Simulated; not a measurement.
Input (B3LYP-D3(BJ)/def2-TZVP):

Input:
```yaml
crystal:
  periodic: [false, false, false]
  atoms:
    - {symbol: C, position_ang: [-3.39157945, 0.43115491, -0.25368566]}
    - {symbol: C, position_ang: [-2.00571186, 0.66353435, 0.33500266]}
    - {symbol: C, position_ang: [-1.00395749, -0.38512611, -0.14271200]}
    - {symbol: C, position_ang: [0.38632867, -0.15408206, 0.44610691]}
    - {symbol: C, position_ang: [1.37754172, -1.19411388, -0.05038127]}
    - {symbol: S, position_ang: [3.02745577, -1.03054113, 0.70815881]}
    - {symbol: C, position_ang: [3.62737351, 0.45672487, -0.14257343]}
    - {symbol: H, position_ang: [-4.08880315, 1.18739335, 0.09904163]}
    - {symbol: H, position_ang: [-3.35735732, 0.47584755, -1.34018161]}
    - {symbol: H, position_ang: [-3.77000600, -0.54665076, 0.03615404]}
    - {symbol: H, position_ang: [-1.65229026, 1.65710605, 0.04931948]}
    - {symbol: H, position_ang: [-2.06425793, 0.63430747, 1.42528650]}
    - {symbol: H, position_ang: [-0.94421708, -0.35699834, -1.23376258]}
    - {symbol: H, position_ang: [-1.35667026, -1.37877293, 0.14321141]}
    - {symbol: H, position_ang: [0.72998791, 0.84554194, 0.17014888]}
    - {symbol: H, position_ang: [0.33729063, -0.20179079, 1.53612899]}
    - {symbol: H, position_ang: [1.50524047, -1.14231731, -1.13266235]}
    - {symbol: H, position_ang: [1.04792367, -2.19756587, 0.21851623]}
    - {symbol: H, position_ang: [4.66762802, 0.57694359, 0.14027634]}
    - {symbol: H, position_ang: [3.05745716, 1.32504399, 0.17451130]}
    - {symbol: H, position_ang: [3.54799917, 0.31372404, -1.21664811]}
basis:
  gaussian:
    orbitals: def2-TZVP
hamiltonian:
  xc: b3lyp
  dispersion: d3bj
relax: {f_tol: 0.002, max_steps: 150}
```

Output:

```
Functional definition: B3LYP
integrals: 0.33 GiB planned
1967 factors; their error is unknown
0.37 GiB of the device are held for the grids
1.87 GiB of device memory are held for the factors and their scratch space
mean field: 2.13 GiB planned
mean field evaluation 1: about -17270.0358 eV, gradient 9.2e1 eV
mean field evaluation 2: about -17252.2349 eV, gradient 1.2e2 eV
mean field evaluation 4: about -17289.7965 eV, gradient 6.1e0 eV
mean field evaluation 8: about -17289.8828 eV, gradient 4.5e-1 eV
mean field evaluation 16: about -17289.8515 eV, gradient 9.8e-3 eV
mean field -17289.85147357 eV, -635.3903221714 hartree, gradient 1.4e-5 eV, S^2 0.000000; 0 other end points of the search recorded, 0 dependent functions left out
the calculation of the forces begins
reference -17289.85183777 eV, -635.3903355555 hartree; 33, 33 occupied and 274, 274 virtual orbitals, 1967 factors
relax step   1: F+E_penalty+E_count = -17290.66851743 eV  Δ(F+E_penalty+E_count) = +0.000e0 eV  max|allowed force component| = 3.898e-1 eV/Å  Δτ_max = 0.0000 Å  (31 SCF iters, accepted)
these checks for a lower state are left out or cut short: starts, cluster_reference, orbital_swaps, neighbouring_geometries, increment
integrals: 0.33 GiB planned
1967 factors; their error is unknown
0.37 GiB of the device are held for the grids
1.86 GiB of device memory are held for the factors and their scratch space
mean field: 2.12 GiB planned
mean field -17289.88181718 eV, -635.3914372785 hartree, gradient 1.4e-5 eV, S^2 0.000000; 0 other end points of the search recorded, 0 dependent functions left out
the calculation of the forces begins
reference -17289.88218368 eV, -635.3914507471 hartree; 33, 33 occupied and 274, 274 virtual orbitals, 1967 factors
relax step   2: F+E_penalty+E_count = -17290.69149035 eV  Δ(F+E_penalty+E_count) = -2.297e-2 eV  max|allowed force component| = 1.348e-1 eV/Å  Δτ_max = 0.0577 Å  (30 SCF iters, accepted)
these checks for a lower state are left out or cut short: starts, cluster_reference, orbital_swaps, neighbouring_geometries, increment
integrals: 0.33 GiB planned
1967 factors; their error is unknown
0.37 GiB of the device are held for the grids
1.86 GiB of device memory are held for the factors and their scratch space
mean field: 2.13 GiB planned
mean field evaluation 32: about -17289.8848 eV, gradient 5.5e-4 eV
mean field -17289.88475344 eV, -635.3915451840 hartree, gradient 1.4e-5 eV, S^2 0.000000; 0 other end points of the search recorded, 0 dependent functions left out
the calculation of the forces begins
reference -17289.88511996 eV, -635.3915586536 hartree; 33, 33 occupied and 274, 274 virtual orbitals, 1967 factors
relax step   3: F+E_penalty+E_count = -17290.69516535 eV  Δ(F+E_penalty+E_count) = -3.675e-3 eV  max|allowed force component| = 8.208e-2 eV/Å  Δτ_max = 0.0210 Å  (31 SCF iters, accepted)
these checks for a lower state are left out or cut short: starts, cluster_reference, orbital_swaps, neighbouring_geometries, increment
integrals: 0.33 GiB planned
1967 factors; their error is unknown
0.37 GiB of the device are held for the grids
1.86 GiB of device memory are held for the factors and their scratch space
mean field: 2.13 GiB planned
mean field -17289.88477855 eV, -635.3915461068 hartree, gradient 1.4e-5 eV, S^2 0.000000; 0 other end points of the search recorded, 0 dependent functions left out
the calculation of the forces begins
reference -17289.88514504 eV, -635.3915595751 hartree; 33, 33 occupied and 274, 274 virtual orbitals, 1967 factors
relax step   4: F+E_penalty+E_count = -17290.69568324 eV  Δ(F+E_penalty+E_count) = -5.179e-4 eV  max|allowed force component| = 4.060e-2 eV/Å  Δτ_max = 0.0123 Å  (31 SCF iters, accepted)
these checks for a lower state are left out or cut short: starts, cluster_reference, orbital_swaps, neighbouring_geometries, increment
integrals: 0.33 GiB planned
1967 factors; their error is unknown
0.37 GiB of the device are held for the grids
1.86 GiB of device memory are held for the factors and their scratch space
mean field: 2.13 GiB planned
mean field -17289.88464467 eV, -635.3915411871 hartree, gradient 1.4e-5 eV, S^2 0.000000; 0 other end points of the search recorded, 0 dependent functions left out
the calculation of the forces begins
reference -17289.88501108 eV, -635.3915546521 hartree; 33, 33 occupied and 274, 274 virtual orbitals, 1967 factors
relax step   5: F+E_penalty+E_count = -17290.69586742 eV  Δ(F+E_penalty+E_count) = -1.842e-4 eV  max|allowed force component| = 4.961e-3 eV/Å  Δτ_max = 0.0087 Å  (31 SCF iters, accepted)
these checks for a lower state are left out or cut short: starts, cluster_reference, orbital_swaps, neighbouring_geometries, increment
integrals: 0.33 GiB planned
1967 factors; their error is unknown
0.37 GiB of the device are held for the grids
1.86 GiB of device memory are held for the factors and their scratch space
mean field: 2.13 GiB planned
mean field -17289.88458977 eV, -635.3915391692 hartree, gradient 1.4e-5 eV, S^2 0.000000; 0 other end points of the search recorded, 0 dependent functions left out
the calculation of the forces begins
reference -17289.88495613 eV, -635.3915526328 hartree; 33, 33 occupied and 274, 274 virtual orbitals, 1967 factors
relax step   6: F+E_penalty+E_count = -17290.69588070 eV  Δ(F+E_penalty+E_count) = -1.329e-5 eV  max|allowed force component| = 2.193e-3 eV/Å  Δτ_max = 0.0073 Å  (31 SCF iters, accepted)
these checks for a lower state are left out or cut short: starts, cluster_reference, orbital_swaps, neighbouring_geometries, increment
integrals: 0.33 GiB planned
1967 factors; their error is unknown
0.37 GiB of the device are held for the grids
1.86 GiB of device memory are held for the factors and their scratch space
mean field: 2.13 GiB planned
mean field -17289.88452713 eV, -635.3915368675 hartree, gradient 1.4e-5 eV, S^2 0.000000; 0 other end points of the search recorded, 0 dependent functions left out
the calculation of the forces begins
reference -17289.88489345 eV, -635.3915503295 hartree; 33, 33 occupied and 274, 274 virtual orbitals, 1967 factors
relax step   7: F+E_penalty+E_count = -17290.69588703 eV  Δ(F+E_penalty+E_count) = -6.328e-6 eV  max|allowed force component| = 2.051e-3 eV/Å  Δτ_max = 0.0046 Å  (33 SCF iters, accepted)
these checks for a lower state are left out or cut short: starts, cluster_reference, orbital_swaps, neighbouring_geometries, increment
integrals: 0.33 GiB planned
1967 factors; their error is unknown
0.37 GiB of the device are held for the grids
1.86 GiB of device memory are held for the factors and their scratch space
mean field: 2.12 GiB planned
mean field evaluation 64: about -17289.9183 eV, gradient 7.1e-1 eV
mean field -17289.88448245 eV, -635.3915352253 hartree, gradient 1.4e-5 eV, S^2 0.000000; 0 other end points of the search recorded, 0 dependent functions left out
the calculation of the forces begins
reference -17289.88484874 eV, -635.3915486862 hartree; 33, 33 occupied and 274, 274 virtual orbitals, 1967 factors
relax step   8: F+E_penalty+E_count = -17290.69588975 eV  Δ(F+E_penalty+E_count) = -2.716e-6 eV  max|allowed force component| = 9.913e-4 eV/Å  Δτ_max = 0.0030 Å  (33 SCF iters, accepted)
integrals: 0.33 GiB planned
1967 factors; their error is unknown
0.37 GiB of the device are held for the grids
1.86 GiB of device memory are held for the factors and their scratch space
mean field: 2.12 GiB planned
mean field evaluation 96: about -17289.8845 eV, gradient 1.2e-4 eV
mean field -17289.88448245 eV, -635.3915352253 hartree, gradient 1.4e-5 eV, S^2 0.000000; 1 other end points of the search recorded, 0 dependent functions left out
the calculation of the forces begins
reference -17289.88484874 eV, -635.3915486862 hartree; 33, 33 occupied and 274, 274 virtual orbitals, 1967 factors
Total energy: -17290.69625604 eV, -635.4213673545 hartree
Atom 0 at    -3.407648     0.441996    -0.256553 Å, force    -0.000229     0.000121    -0.000129 eV/Å
Atom 1 at    -2.015694     0.660833     0.328914 Å, force    -0.000029     0.000113     0.000091 eV/Å
Atom 2 at    -0.999779    -0.378234    -0.139783 Å, force    -0.000297    -0.000256    -0.000071 eV/Å
Atom 3 at     0.394424    -0.166377     0.447905 Å, force     0.000374     0.000021    -0.000052 eV/Å
Atom 4 at     1.394751    -1.210492    -0.033056 Å, force    -0.000716    -0.000428     0.000156 eV/Å
Atom 5 at     3.067667    -1.061052     0.666593 Å, force     0.000030    -0.000047    -0.000128 eV/Å
Atom 6 at     3.631145     0.460233    -0.142102 Å, force     0.000991     0.000283    -0.000337 eV/Å
Atom 7 at    -4.112576     1.197776     0.094436 Å, force    -0.000067     0.000092     0.000015 eV/Å
Atom 8 at    -3.386515     0.487656    -1.348125 Å, force     0.000080     0.000015    -0.000028 eV/Å
Atom 9 at    -3.802270    -0.537390     0.024562 Å, force    -0.000066     0.000022    -0.000046 eV/Å
Atom 10 at    -1.657414     1.659903     0.060148 Å, force     0.000119    -0.000101     0.000035 eV/Å
Atom 11 at    -2.069973     0.641723     1.422094 Å, force    -0.000040     0.000001    -0.000009 eV/Å
Atom 12 at    -0.941844    -0.358143    -1.233914 Å, force     0.000105    -0.000125    -0.000034 eV/Å
Atom 13 at    -1.357896    -1.379091     0.126531 Å, force     0.000075     0.000108     0.000096 eV/Å
Atom 14 at     0.747688     0.833508     0.180605 Å, force    -0.000183    -0.000029     0.000171 eV/Å
Atom 15 at     0.347521    -0.195728     1.539751 Å, force    -0.000102    -0.000080     0.000118 eV/Å
Atom 16 at     1.472800    -1.201939    -1.123448 Å, force     0.000367     0.000187     0.000413 eV/Å
Atom 17 at     1.065340    -2.210946     0.255615 Å, force     0.000070     0.000073    -0.000239 eV/Å
Atom 18 at     4.672874     0.600157     0.143087 Å, force    -0.000232     0.000207     0.000033 eV/Å
Atom 19 at     3.060898     1.329230     0.183182 Å, force    -0.000069    -0.000099    -0.000007 eV/Å
Atom 20 at     3.573877     0.365743    -1.227184 Å, force    -0.000179    -0.000079    -0.000048 eV/Å
Dipole moment:    -0.197856     0.209301    -0.194166 e Å
```
